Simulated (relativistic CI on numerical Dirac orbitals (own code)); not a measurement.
**Forbidden lines of Bh5+**

Computed by Dirac-Coulomb-Breit CI, separate exchange-only KLI orbitals for each configuration, model QED, valence Slater integrals scaled by 0.85, P86 correlation energy added to each configuration (own radial code, finite nucleus).

Configuration list (outside the closed core [Xe] 4f14 5d10 6s2): 5f14.6p6.6d2, 5f14.6p6.6d.7s, 5f14.6p6.7s2, 5f14.6p6.6d.7p, 5f14.6p6.6d.6f, 5f14.6p6.7s.7p, 5f14.6p6.6f2, 5f14.6p6.6d.6g, 5f14.6p6.6d.8s, 5f14.6p6.6d.7d, 5f14.6p5.6d3, 5f14.6p6.6d.8p, 5f14.6p6.6f.7s, 5f14.6p6.7p2, 5f14.6p6.5g2, 5f13.6p6.6d3. Levels of other configurations are missing.

```tsv
λ vac (nm)	Lower	Upper	Type	A (s⁻¹)	E lower (cm⁻¹)	E upper (cm⁻¹)
98.073	5f14.6p6.6d2 3F_2 [1]	5f14.6p6.7s2 1S_0 [14]	E2	4.35e+01	0	101965
119.53	5f14.6p6.6d.7p 3F°_4 [25]	5f14.6p6.6d.6f 3H°_6 [50]	E2	1.08e+04	181082	264743
123.86	5f14.6p6.6d2 1D_2 [4]	5f14.6p6.7s2 1S_0 [14]	E2	7.14e+01	21231	101965
129.23	5f14.6p6.6d2 3P_1 [6]	5f14.6p6.7s2 1S_0 [14]	M1	7.72e+01	24582	101965
156.87	5f14.6p6.6d2 3P_2 [8]	5f14.6p6.7s2 1S_0 [14]	E2	1.01e+02	38217	101965
172.22	5f14.6p6.6d2 3F_3 [3]	5f14.6p6.6d.7s 1D_2 [13]	M1	1.02e+01	14854	72918
172.22	5f14.6p6.6d2 3F_3 [3]	5f14.6p6.6d.7s 1D_2 [13]	E2	3.06e+01	14854	72918
190.39	5f14.6p6.6d.7s 3D_2 [10]	5f14.6p6.7s2 1S_0 [14]	E2	1.40e+02	49441	101965
193.47	5f14.6p6.6d2 1D_2 [4]	5f14.6p6.6d.7s 1D_2 [13]	M1	9.34e+00	21231	72918
193.47	5f14.6p6.6d2 1D_2 [4]	5f14.6p6.6d.7s 1D_2 [13]	E2	3.53e+01	21231	72918
200.84	5f14.6p6.6d2 3F_4 [5]	5f14.6p6.6d.7s 1D_2 [13]	E2	7.27e+01	23127	72918
202.26	5f14.6p6.6d2 3F_2 [1]	5f14.6p6.6d.7s 3D_2 [10]	E2	8.14e+01	0	49441
208.34	5f14.6p6.6d2 3F_3 [3]	5f14.6p6.6d.7s 3D_3 [12]	E2	4.75e+01	14854	62852
219.24	5f14.6p6.6d2 3F_2 [1]	5f14.6p6.6d.7s 3D_1 [9]	E2	8.46e+01	0	45611
240.27	5f14.6p6.6d2 1D_2 [4]	5f14.6p6.6d.7s 3D_3 [12]	E2	1.77e+01	21231	62852
251.74	5f14.6p6.6d2 3F_4 [5]	5f14.6p6.6d.7s 3D_3 [12]	E2	4.41e+01	23127	62852
261.31	5f14.6p6.6d2 3P_1 [6]	5f14.6p6.6d.7s 3D_3 [12]	E2	1.02e+01	24582	62852
278.15	5f14.6p6.6d2 1G_4 [7]	5f14.6p6.6d.7s 1D_2 [13]	E2	6.24e+01	36967	72918
281.79	5f14.6p6.6d2 3P_0 [2]	5f14.6p6.6d.7s 3D_2 [10]	E2	6.20e+00	13953	49441
288.18	5f14.6p6.6d2 3P_2 [8]	5f14.6p6.6d.7s 1D_2 [13]	E2	7.05e+00	38217	72918
289.13	5f14.6p6.6d2 3F_3 [3]	5f14.6p6.6d.7s 3D_2 [10]	M1	4.59e+00	14854	49441
289.13	5f14.6p6.6d2 3F_3 [3]	5f14.6p6.6d.7s 3D_2 [10]	E2	2.33e+01	14854	49441
324.69	5f14.6p6.6d2 3P_1 [6]	5f14.6p6.6d2 1S_0 [11]	M1	2.68e+02	24582	55381
325.13	5f14.6p6.6d2 3F_3 [3]	5f14.6p6.6d.7s 3D_1 [9]	E2	9.51e+00	14854	45611
344.27	5f14.6p6.6d.7s 1D_2 [13]	5f14.6p6.7s2 1S_0 [14]	E2	7.34e+01	72918	101965
354.49	5f14.6p6.6d2 1D_2 [4]	5f14.6p6.6d.7s 3D_2 [10]	M1	1.02e+01	21231	49441
366.20	5f14.6p6.6d.7s 3D_1 [9]	5f14.6p6.6d.7s 1D_2 [13]	M1	7.15e+01	45611	72918
386.33	5f14.6p6.6d2 1G_4 [7]	5f14.6p6.6d.7s 3D_3 [12]	E2	3.61e+00	36967	62852
405.94	5f14.6p6.6d2 3P_2 [8]	5f14.6p6.6d.7s 3D_3 [12]	M1	6.53e+00	38217	62852
406.80	5f14.6p6.6d2 3F_2 [1]	5f14.6p6.6d2 3P_1 [6]	M1	5.44e+00	0	24582
428.03	5f14.6p6.6d2 3F_3 [3]	5f14.6p6.6d2 3P_2 [8]	M1	1.28e+01	14854	38217
452.23	5f14.6p6.6d2 3F_3 [3]	5f14.6p6.6d2 1G_4 [7]	M1	8.22e+01	14854	36967
471.00	5f14.6p6.6d2 3F_2 [1]	5f14.6p6.6d2 1D_2 [4]	M1	3.97e+01	0	21231
510.67	5f13.6p6.6d3 5G°_6 [91]	5f13.6p6.6d3 5H°_7 [142]	M1	6.35e+01	299507	319089
588.72	5f14.6p6.6d2 1D_2 [4]	5f14.6p6.6d2 3P_2 [8]	M1	5.24e+01	21231	38217
629.30	5f13.6p6.6d3 3I°_7 [106]	5f13.6p6.6d3 5I°_8 [150]	M1	2.28e+01	304861	320752
633.65	5f13.6p6.6d3 3H°_6 [98]	5f13.6p6.6d3 5H°_7 [142]	M1	2.86e+01	303307	319089
664.03	5f13.6p6.6d3 3K°_8 [111]	5f13.6p6.6d3 5I°_8 [150]	M1	4.92e+01	305692	320752
673.21	5f14.6p6.6d2 3F_2 [1]	5f14.6p6.6d2 3F_3 [3]	M1	6.72e+01	0	14854
702.86	5f13.6p6.6d3 3I°_7 [106]	5f13.6p6.6d3 5H°_7 [142]	M1	3.48e+01	304861	319089
722.56	5f14.6p6.6d2 3F_4 [5]	5f14.6p6.6d2 1G_4 [7]	M1	2.10e+01	23127	36967
733.41	5f14.6p6.6d2 3P_1 [6]	5f14.6p6.6d2 3P_2 [8]	M1	1.96e+01	24582	38217
745.67	5f14.6p6.6d.7s 3D_2 [10]	5f14.6p6.6d.7s 3D_3 [12]	M1	3.56e+01	49441	62852
940.79	5f14.6p6.6d2 3P_0 [2]	5f14.6p6.6d2 3P_1 [6]	M1	1.77e+01	13953	24582
1208.7	5f14.6p6.6d2 3F_3 [3]	5f14.6p6.6d2 3F_4 [5]	M1	7.09e+00	14854	23127
```

Terms are leading LS components. Brackets give the number of a level in order of energy, since labels repeat. The list gives strong lines, with weight on those to low levels, among the lowest 200 of 459 levels, so that lines to higher ones, which can be the strongest, are missing. Levels whose partners in the same complex of configurations lie outside the list can be far off, and so can their lines. Rates are taken at the computed energies, electric ones in the length gauge.

At this charge configurations can still be misplaced by up to about 7 % of their energy. Levels and lines within the n = 5 or 6 shells can be off by up to 10 % or somewhat more, and those that change n by about 2 %, since core polarisation is missing.

LS names give the leading component of a level, which can be under half, so a name can repeat, a term be missing and a line seem to break the LS rules.

The calculation behind this needed 2.1 s of wall time on one thread (processor not recorded).
